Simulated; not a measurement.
Hs IV, 105 electrons, occupied as [Hg] 5f14 6p(1/2: 2, 3/2: 3) 6d(3/2: 4, 5/2: 0) 7s2 (not the ground configuration). Calculated with a radial shooting solver on a logarithmic mesh with Libxc functionals: Dirac Kohn-Sham, relativistic LDA (MacDonald-Vosko exchange, VWN5 correlation), spin-unpolarised, spherical densities, finite nucleus; Fermi nuclear charge, rms radius 5.97 fm (estimated from 0.836 A^(1/3) + 0.57 fm).

Unscreened Slater integrals over Kohn-Sham orbitals (cm^-1). Large and small components are both included. Empty in this configuration: 6d5/2.

| integral | value |
|---|---|
| F0(7s1/2,7s1/2) | 84115 |
| F0(7s1/2,6d3/2) | 94346 |
| G2(7s1/2,6d3/2) | 30788 |
| F0(7s1/2,6p3/2) | 99737 |
| G1(7s1/2,6p3/2) | 15258 |
| F0(7s1/2,5f7/2) | 106150 |
| G3(7s1/2,5f7/2) | 5589.6 |
| F0(7s1/2,6d5/2) | 92945 |
| G2(7s1/2,6d5/2) | 34125 |
| F0(6d3/2,6d3/2) | 115160 |
| F2(6d3/2,6d3/2) | 62116 |
| F0(6d3/2,6p3/2) | 127960 |
| F2(6d3/2,6p3/2) | 66155 |
| G1(6d3/2,6p3/2) | 79616 |
| G3(6d3/2,6p3/2) | 50095 |
| F0(6d3/2,5f7/2) | 141810 |
| F2(6d3/2,5f7/2) | 45657 |
| G3(6d3/2,5f7/2) | 15947 |
| G5(6d3/2,5f7/2) | 12625 |
| F0(6d3/2,6d5/2) | 112080 |
| F2(6d3/2,6d5/2) | 60323 |
| G2(6d3/2,6d5/2) | 60062 |
| G4(6d3/2,6d5/2) | 40521 |
| F0(6p3/2,6p3/2) | 147830 |
| F2(6p3/2,6p3/2) | 81231 |
| F0(6p3/2,5f7/2) | 173580 |
| F2(6p3/2,5f7/2) | 69382 |
| G2(6p3/2,5f7/2) | 33919 |
| G4(6p3/2,5f7/2) | 26890 |
| F0(6p3/2,6d5/2) | 123470 |
| F2(6p3/2,6d5/2) | 62181 |
| G1(6p3/2,6d5/2) | 71702 |
| G3(6p3/2,6d5/2) | 45223 |
| F0(5f7/2,5f7/2) | 245340 |
| F2(5f7/2,5f7/2) | 124310 |
| F4(5f7/2,5f7/2) | 82478 |
| F6(5f7/2,5f7/2) | 61116 |
| F0(5f7/2,6d5/2) | 135450 |
| F2(5f7/2,6d5/2) | 41250 |
| F4(5f7/2,6d5/2) | 20774 |
| G1(5f7/2,6d5/2) | 15216 |
| G3(5f7/2,6d5/2) | 13386 |
| G5(5f7/2,6d5/2) | 10705 |
| F0(6d5/2,6d5/2) | 109300 |
| F2(6d5/2,6d5/2) | 59009 |
| F4(6d5/2,6d5/2) | 39786 |

The calculation behind this took 0.21 s on one thread (processor not recorded).
